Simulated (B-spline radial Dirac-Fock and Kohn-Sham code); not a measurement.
Auger decay of the L3 hole in Fr⁷⁺

System: francium as Fr⁷⁺, configuration [Xe] 4f14 5d10 6s2.

The computed values come from a radial finite-basis atomic code: one-electron (LDA, Dirac) transition rates at Dirac-Fock energies. Kinetic energies are configuration averages from the vacuum level; the two-hole energies are estimated from single-hole states.

| transition | kinetic energy (eV) | width (meV) | share (%) |
| --- | --- | --- | --- |
| L3-M1M3 | 6539.9 | 129 | 3.0 |
| L3-M2M3 | 6860.5 | 222 | 5.2 |
| L3-M2M5 | 7518.5 | 95.1 | 2.2 |
| L3-M3M3 | 7521.9 | 258 | 6.0 |
| L3-M3M4 | 8047.4 | 292 | 6.8 |
| L3-M3M5 | 8188.8 | 384 | 8.9 |
| L3-M4M5 | 8704.1 | 809 | 18.8 |
| L3-M5M5 | 8842.7 | 511 | 11.9 |
| L3-M3N2 | 10208.8 | 52.1 | 1.2 |
| L3-M3N3 | 10381.6 | 105 | 2.4 |
| L3-M3N4 | 10617.8 | 63.3 | 1.5 |
| L3-M3N5 | 10650.2 | 81.5 | 1.9 |
| L3-M5N3 | 11046.9 | 66.9 | 1.6 |
| L3-M4N5 | 11180.5 | 124 | 2.9 |
| L3-M5N4 | 11283.5 | 151 | 3.5 |
| L3-M5N5 | 11316.9 | 180 | 4.2 |

The listed channels hold 82 % of the non-radiative rate. Summed by principal shells, of 4.30 eV in all: LMM 65.2 %, LMN 26.8 %, LMO 4.5 %, LNN 2.6 %, LNO 0.9 %.
